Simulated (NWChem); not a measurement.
Species: Al$_{2}$H$_{6}$O$_{2}$; SMILES of its parts [OH][AlH2].[OH][AlH2]

```xyz
10

Al     0.0000    -1.4265     0.0000
Al     0.0000     1.4265     0.0000
O      1.2295     0.0000     0.0797
H      2.0079     0.0000    -0.4951
H     -0.2036    -2.1867     1.3796
H      0.2036    -2.1867    -1.3796
O     -1.2295     0.0000    -0.0797
H     -2.0079     0.0000     0.4951
H     -0.2036     2.1867     1.3796
H      0.2036     2.1867    -1.3796
```
Atoms are numbered in this order, from 1.

All runs: NWChem. All runs use the structure optimised with B3LYP/6-31G* (spherical d).

For level Hartree-Fock/def2-SVP:

| Item | Result |
|---|---|
| highest occupied level (eV) | -11.16 |
| orbital gap (eV) | 13.84 |

Question: What are these values for level PBE/def2-SVP?

Answer: 
| Property | Result |
|---|---|
| highest occupied level (eV) | -6.53 |
| orbital gap (eV) | 5.44 |
